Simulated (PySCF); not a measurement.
The vertical singlet excitations below were computed for one of the candidates. Level of theory: PySCF, TDDFT wB97X-D/def2-SVPD, vertical, gas phase, core orbitals frozen in the response. Geometries: GFN2-xTB, one conformer each.

```
state  E (eV)  λ (nm)       f
   S1    5.48   226.1  0.0044
   S2    6.45   192.3   0.019
   S3    6.80   182.3   0.013
   S4    6.95   178.4   0.024
   S5    7.06   175.6  0.0082
   S6    7.27   170.5   0.022
   S7    7.42   167.0   0.013
   S8    7.47   165.9   0.076
```

Orbital energies (eV): HOMO-3 -10.97, HOMO-2 -10.43, HOMO-1 -10.03, HOMO -8.60, LUMO 1.26, LUMO+1 1.88, LUMO+2 2.18.

Task: Which structure fits? All have the formula C2H13NSi3.
A. `[SiH2](C)N([SiH3])[SiH2]C`
B. `CN[SiH2][SiH2]C[SiH3]`
C. `CN[SiH2]C([SiH3])[SiH3]`

Result: B. Its S1, at 5.48 eV, is the lowest among the candidates; the nearest of the others has S1 at 6.11 eV. S1 is HOMO→LUMO (85%). Löwdin shares by element: HOMO nitrogen 56%, silicon 11% or more, carbon 11% or more, hydrogen 7% or more (atoms not listed hold the other 16%); LUMO silicon 44% or more, carbon 8% or more, hydrogen 6% or more (atoms not listed hold the other 43%). At the same level the other candidates give, for their lowest levels:
- `C[SiH2]N([SiH3])[SiH2]C`: 6.40 eV (f 0.000); 7.15 eV (f 0.052); 7.21 eV (f 0.001); 7.60 eV (f 0.005); 7.77 eV (f 0.022); T1 6.17 eV; HOMO -9.04, LUMO 1.88 eV
- `CN[SiH2]C([SiH3])[SiH3]`: 6.11 eV (f 0.001); 6.65 eV (f 0.005); 7.09 eV (f 0.004); 7.39 eV (f 0.027); 7.79 eV (f 0.031); T1 5.94 eV; HOMO -8.68, LUMO 1.87 eV

Shape of the structure used: `[CH3:1][NH:2][SiH2:3][SiH2:4][CH2:5][SiH3:6]`: C1–N2–Si3–Si4 179°, N2–Si3–Si4–C5 -154°, Si3–Si4–C5–Si6 70°.
Triplets come from the Tamm–Dancoff approximation.

Time and hardware: 3 timed runs behind this (TDDFT wB97X-D/def2-SVPD; inputs of 19 atoms) needed 3.3 to 3.9 min of wall time each, on one thread of Intel Xeon at 2.5 GHz. The hosts were shared, so the times are rough.
